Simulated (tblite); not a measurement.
Al2Cl2F4, singlet, at a GFN2-xTB geometry (such geometries of metal compounds can be far from the true shape); tblite with GFN1-xTB.

The tblite input:
```
$ tblite run mol.xyz --method gfn1 --charge 0 --spin 0 --grad --json tblite.json --no-restart

# file mol.xyz
8

Al     1.45964656    -0.00886966     0.00954025
Al    -1.45964656     0.00886966    -0.00954025
Cl     0.00973733     1.60173173    -0.00065421
F      2.23181311    -0.01297337     1.45524415
F      2.25063673    -0.01426459    -1.42594686
Cl    -0.00973733    -1.60173173     0.00065421
F     -2.25063673     0.01426459     1.42594686
F     -2.23181311     0.01297337    -1.45524415
```

It wrote (shortened):

```
xTB calculator
 | screened Coulomb repulsion
 | Coulomb electrostatics
 |  * isotropic Klopman-Ohno-Mataga-Nishimoto electrostatics
 |  * onsite third-order electrostatics
 | DFT-D3(BJ) dispersion correction

halogen bonding energy    0.0000000000000E+00 Eh
repulsion energy          5.6731758452176E-02 Eh
dispersion energy        -3.7437557961038E-03 Eh
number of electrons       4.8000000000000E+01 e
integral cutoff           4.0000000000000E+01 bohr

------------------------------------------------------------
  cycle        total energy    energy error   density error
------------------------------------------------------------
      1     -31.84064146240  -3.1893629E+01   6.3197459E-01
      2     -32.09807324454  -2.5743178E-01   3.1031642E-01
      3     -32.09849424737  -4.2100283E-04   1.0074681E-01
      4     -32.07079005186   2.7704196E-02   1.3213915E-01
      5     -32.10613552370  -3.5345472E-02   5.9113179E-02
      6     -32.11511704667  -8.9815230E-03   3.6884532E-03
      7     -32.11514677666  -2.9729989E-05   1.2018091E-03
      8     -32.11515053703  -3.7603633E-06   1.6526797E-05
      9     -32.11515053768  -6.5931971E-10   3.9900614E-06
------------------------------------------------------------

electronic energy        -3.2168138540341E+01 Eh
total energy             -3.2115150537685E+01 Eh

Post processing:
 | Mayer-Wiberg bond orders

[Info] Tight-binding results written to 'tblite.txt'
[Info] JSON dump of results written to 'tblite.json'
```
